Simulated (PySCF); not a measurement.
F2Sr, triplet, geometry from GFN2-xTB (such geometries of metal compounds can be far from the true shape) (a higher spin typed on purpose: for a closed-shell molecule this is an excited state) (core potentials on Sr).

The PySCF input:
```python
from pyscf import gto, scf, dft

mol = gto.M(
    atom='''
Sr   -0.019285   -0.004439   -0.001729
F    -0.194880    1.548583   -1.320943
F     0.276304   -1.529840    1.328242
''',
    basis='def2-tzvpp',
    ecp={'Sr': 'def2-tzvpp'},
    charge=0,
    spin=2,
    verbose=4,
)

mf = dft.UKS(mol)
mf.xc = 'pbe'
mf = mf.density_fit(auxbasis='def2-universal-jkfit')
mf.kernel()
```

What does this run give for the nuclear repulsion energy, total energy, HOMO energy, Mulliken (on the basis functions themselves) charges in atom order, number of basis functions?


```json
{
  "nuclear_repulsion_energy": "57.0558 Eh",
  "total_energy": "-230.2627 Eh",
  "HOMO energy": "-3.07 eV",
  "Mulliken (on the basis functions themselves) charges in atom order": "Sr1 0.67, F2 -0.34, F3 -0.34",
  "number_of_basis_functions": "102"
}
```

These values belong to the state on which the SCF converged, which isn't shown to be the lowest.
